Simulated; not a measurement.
One change: `F[C]1(S)[O][GeH2]1` becomes `F[CH]1[O][GeH2]1`.

PBE0-D4/def2-TZVP geometries, multiplicity 1. Each molecule was computed in one conformer, which needn't be the lowest.

Scalar relativity is left out up to krypton.

```csv
property,`F[C]1(S)[O][GeH2]1`
HOMO–LUMO gap (PBE/def2-TZVPP) / eV,3.56
LUMO energy (PBE/def2-TZVPP) / eV,-2.28
size of the dipole moment (B3LYP/def2-TZVPP) / D,3.20
LUMO energy (ωB97M-V/def2-TZVPP) / eV,0.38
HOMO–LUMO gap (ωB97M-V/def2-TZVPP) / eV,9.43
HOMO energy (B3LYP/def2-TZVPP) / eV,-6.77
```

(1) What does the change do to each property? (An estimate is asked.)

## Answers

(1) The program gave:
```json
{"property": "HOMO–LUMO gap (PBE/def2-TZVPP) / eV", "`F[CH]1[O][GeH2]1`": "4.12", "shift": "0.56"}
{"property": "LUMO energy (PBE/def2-TZVPP) / eV", "`F[CH]1[O][GeH2]1`": "-1.96", "shift": "0.32"}
{"property": "size of the dipole moment (B3LYP/def2-TZVPP) / D", "`F[CH]1[O][GeH2]1`": "2.80", "shift": "-0.40"}
{"property": "LUMO energy (ωB97M-V/def2-TZVPP) / eV", "`F[CH]1[O][GeH2]1`": "0.72", "shift": "0.34"}
{"property": "HOMO–LUMO gap (ωB97M-V/def2-TZVPP) / eV", "`F[CH]1[O][GeH2]1`": "10.13", "shift": "0.70"}
{"property": "HOMO energy (B3LYP/def2-TZVPP) / eV", "`F[CH]1[O][GeH2]1`": "-7.08", "shift": "-0.31"}
```

With PBE0 the HOMO falls by 0.30 eV and the LUMO rises by 0.33 eV, so the gap widens by about 0.63 eV. PBE moves the HOMO by -0.24 eV and ωB97M-V by -0.37 eV. Dipoles are sizes alone; their direction can turn.

B3LYP here is the variant with VWN-RPA as its local correlation; programs differ in this.

Positive LUMOs are unbound, so they and the gaps depend on the basis.

Wall times of runs on species here (7 to 8 atoms): PBE0-D4/def2-TZVPP single point (2 runs), 2.3 to 3 s each; B97M-V/def2-TZVPP single point, 3.5 s; wB97M-V/def2-TZVPP single point (2 runs), 5.5 to 11 s each; PBE0-D4/def2-TZVP relaxation (2 runs), 17 to 32 s each; PBE0-D4/def2-TZVP vibrational analysis, 54 s. They ran on 4 threads of Arm Neoverse V1 (where recorded). Some hosts were shared, and the program was a development build.
